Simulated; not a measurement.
Basis-set extrapolation for C3H7BOS (`C=COB(C)S`) (PBE0-D4/def2-TZVP geometry, frozen core). Multiplicity 1, RHF reference.

```csv
,def2-TZVPP,def2-QZVPP
HF,-614.920546,-614.941678
MP2 correlation,-1.005018,-1.077470
CCSD(T) correlation,-1.104022,not run
```

Energies in hartree. Use E(X) = E(∞) + A·exp(−7.88·√X) for Hartree–Fock and E(X) = E(∞) + B·X^(−2.97) for correlation, with X = 3 and 4, and add CCSD(T) minus MP2 of the smaller set to the MP2 limit.

Question: What is the CCSD(T) energy at the basis-set limit?

Answer: HF limit: -614.941678 + (-0.021132) × 0.13774 = -614.94459. MP2 limit: -1.077470 + (-0.072452) × 0.74074 = -1.13114. Higher-order term: -1.104022 − (-1.005018) = -0.09900. Total: -616.17473 hartree, 4.09 eV below CCSD(T)/def2-TZVPP.

Wall-clock time of a run on this molecule: CCSD(T)/def2-TZVPP single point, 6.3 min. It ran on 4 threads of Intel Xeon Platinum 8375C. Shared host; development build.
